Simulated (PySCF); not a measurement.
Bonds: Ge1-C2, Ge1-Cl15, Ge1-Cl16, Ge1-Cl17, C2-C3, C2-C4, C2-C5. C3 carries H6, H7, H8; C4 carries H9, H10, H11; C5 carries H12, H13, H14.

Geometry: PBE0-D3(BJ)/def2-SVP; GIAO absolute shieldings from PySCF, gas phase, non-relativistic, averaged over equivalent atoms.

At PBE/pcSseg-1 (pcSseg-2 on Ge) (248 basis functions):
| atoms | σ (ppm) |
| --- | --- |
| Ge1 | 1119.7 |
| C2 | 129.7 |
| C3/C4/C5 | 153.6 |
| H6/H7/H8/H9/H10/H11/H12/H13/H14 | 29.85 |
| Cl15/Cl16/Cl17 | 791.4 |

Task: What do these become at B3LYP/pcSseg-1 (pcSseg-2 on Ge)?

Result: 
```
                          atoms  σ at B3LYP/pcSseg-1 (pcSseg-2 on Ge)  change
                            Ge1                                1142.2   +22.5
                             C2                                 132.2    +2.5
                       C3/C4/C5                                 153.3    -0.3
H6/H7/H8/H9/H10/H11/H12/H13/H14                                 30.07   +0.22
                 Cl15/Cl16/Cl17                                 817.1   +25.7
```

The largest change is at Cl15/Cl16/Cl17 (chlorine bonded to Ge). Cost: 248 basis functions.

Relativistic effects, spin–orbit coupling among them, are left out; they matter for Ge and for the light atoms bonded to it.

Wall times with 17 atoms in the input: B3LYP/pcSseg-1 Ge:pcSseg-2 NMR shielding, 45 s; PBE/pcSseg-1 Ge:pcSseg-2 NMR shielding, 53 s. They ran on 2 threads of AMD EPYC 7R43. The times give a sense of scale, and aren't a controlled comparison. The hosts were shared with other jobs, which can slow a run.
